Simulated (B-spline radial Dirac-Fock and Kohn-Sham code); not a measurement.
## Atomic SCF run for Hs⁵⁺

ΔSCF core binding energies without Breit or QED terms, calculated with a radial finite-basis atomic code. Keys: rel is the Hamiltonian (dirac, or spin-free x2c and nr, where L3 and M5 stand for the whole 2p and 3d shells), method is hf or an exchange,correlation pair (spin-unpolarised, also for the hole states), nuc the nuclear model, radius_factor scales its radius, rmax is the box in bohr, h the logarithmic mesh step, order the B-spline order, points the quadrature points per cell, c_factor scales the speed of light, and damp, ndamp, maxit and tol steer the iteration. The run stops when the commutator error falls below 10·tol·max(1, Z/10), or the numerical noise floor, and the energy has settled to about 1e-8 Ha; the virial ratio is −V/T.

Input (task.json):

```json
{"items": [{"Z": 108, "q": 5, "cfg": [[1, 0, 2], [2, 0, 2], [2, 1, 6], [3, 0, 2], [3, 1, 6], [3, 2, 10], [4, 0, 2], [4, 1, 6], [4, 2, 10], [4, 3, 14], [5, 0, 2], [5, 1, 6], [5, 2, 10], [5, 3, 14], [6, 0, 2], [6, 1, 6], [6, 2, 3]], "A": 269, "rrms": 5.9666, "do": "settings", "holes": ["K", "L3", "M5"],
  "settings": [{"rel": "dirac", "method": "hf", "nuc": "sphere", "radius_factor": 1.0, "rmax": 45.0, "h": 0.3, "order": 8, "points": 10, "c_factor": 1.0, "maxit": 60, "damp": 0.0, "ndamp": 3, "tol": 1e-06}]}]}
```

Command: `python xray2_run.py task.json out`

Ground-state iterations:

```
iter   energy (Ha)        error
   1   -42820.86169042  7.50e+00
   2   -42830.87566797  3.54e-01
   3   -42831.55779359  2.63e-01
   4   -42831.79106120  2.08e-01
   5   -42831.90052599  1.82e-01
   6   -42832.32413719  4.76e-03
   7   -42832.32435286  6.85e-04
   8   -42832.32435721  4.39e-05
   9   -42832.32435723  1.01e-05
```

The ground state converged in 9 iterations, with total energy -42832.32436 Ha, virial ratio 1.72914 and highest orbital energy -61.20 eV. ΔSCF binding energies: K (1s) 174414.3 eV, L3 (2p3/2) 25157.2 eV, M5 (3d5/2) 5659.1 eV.
